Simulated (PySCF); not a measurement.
C₂F₅, SMILES F[C](F)C(F)(F)F (connectivity only; charge and spin as stated), charge +1, multiplicity 1. Heavy atoms are numbered as in [F:1][C:2]([F:3])[C:4]([F:5])([F:6])[F:7].

The structure is a stationary point at PBE0-D3(BJ)/def2-SVP. The spin state was assumed, not searched. The isomer is the one that the SMILES or the coordinates give; other isomers of the formula were not compared.

Method: PBE/def2-TZVP (PySCF).

Atomic charges (e), one atom of each kind:

```
atom  Mulliken  meta-Löwdin    IAO
----  --------  -----------  -----
F1        0.13         0.01  -0.01
C2        0.44         0.73   0.77
C4        0.37         0.75   0.80
F5       -0.02        -0.16  -0.18
```

Computed Mayer and Wiberg (Löwdin basis) orders of the bonds:
| bond | Mayer | Wiberg |
|---|---|---|
| F1–C2 | 1.49 | 2.24 |
| C2–F3 | 1.49 | 2.24 |
| C2–C4 | 0.89 | 0.99 |
| C4–F5 | 1.21 | 1.88 |
| C4–F6 | 1.27 | 1.92 |
| C4–F7 | 1.27 | 1.92 |
